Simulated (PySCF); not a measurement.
## Trend along the halogens: MBe cations

PBE0 with double-zeta basis sets in PySCF, for the lowest determinant that a PBE0 search found; no spin–orbit coupling. De refers to high-spin ground-configuration atoms (the charge goes to the atom of lower measured ionisation energy or higher electron affinity, which is not always the lowest computed limit). A positive dipole points towards Be; it is taken about the centre of mass and depends on that origin.

```csv
M,basis,charged atom,state (unpaired electrons),Re (Å),ωe (cm⁻¹),De (eV),μ (D)
F,cc-pVDZ,Be+,singlet (closed shell),1.364,1377,5.54,7.92
Cl,def2-SVP,Be+,singlet (closed shell),1.757,959,4.23,8.32
Br,x2c-SVPall,Be+,singlet (closed shell),1.887,832,3.83,8.67
I,x2c-SVPall,Be+,singlet (closed shell),2.095,730,3.43,8.45
At,def2-SVPD,At+,singlet (closed shell),2.182,677,n/a,8.15
```

The shortest bond is that of BeF⁺ (1.364 Å), the longest that of BeAt⁺ (2.182 Å).

The rows differ in basis set, which adds steps of its own.

Down a group the atoms grow and get heavier, so bonds lengthen and wavenumbers fall; this series shows no clear exception.

These are scalar-relativistic numbers at best; spin–orbit coupling would shift them, the dissociation energy most. For an ion De counts to the pair picked by the measured ionisation energies or electron affinities, which need not be the lowest pair at this level.
